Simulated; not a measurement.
```yaml
crystal:
  periodic: [false, false, false]
  atoms:
    - {symbol: B, position_ang: [-1.771937, 1.607525, -0.593044]}
    - {symbol: B, position_ang: [-1.064409, 0.181750, -0.798224]}
    - {symbol: Si, position_ang: [0.121113, -0.415779, 0.736268]}
    - {symbol: C, position_ang: [1.807015, -0.985485, 0.134335]}
    - {symbol: H, position_ang: [-2.806427, 1.741204, 0.001796]}
    - {symbol: H, position_ang: [-1.220216, 2.622640, -0.925538]}
    - {symbol: H, position_ang: [-1.132577, -0.582170, -1.717522]}
    - {symbol: H, position_ang: [-0.614488, -1.549216, 1.375920]}
    - {symbol: H, position_ang: [0.297542, 0.629187, 1.785066]}
    - {symbol: H, position_ang: [1.703411, -1.793931, -0.592159]}
    - {symbol: H, position_ang: [2.410605, -1.345627, 0.970464]}
    - {symbol: H, position_ang: [2.347268, -0.165199, -0.343365]}
basis:
  gaussian: {orbitals: 6-31G}
magnetization: {spin_polarized: true, initial_magnetization: 2}
hamiltonian: {xc: {name: PBE-QIDH}}
outputs: {forces: true}
```

```sh
$ dft run in.yaml --threads 2 --pin off --events-out ev --progress --plain --max-ram 4352MiB
```

Q: How does the program answer? (Estimate.)

A: Computed: The program refused the input.
```
Error: YAML parse error: error: line 20 column 1: unknown field `outputs`, expected one of crystal, accuracy, basis, kpoints, hamiltonian, magnetization, projection, total_charge, correlation, batch, efield, external_charges, scf, relax, neb, saddle, md, ramp, phonons, dielectric, real_time, elastic, magnetic_configurations, gw, evaluate, workflow, output, checkpoint, execution
18 | magnetization: {spin_polarized: true, initial_magnetization: 2}
19 | hamiltonian: {xc: {name: PBE-QIDH}}
20 | outputs: {forces: true}
```
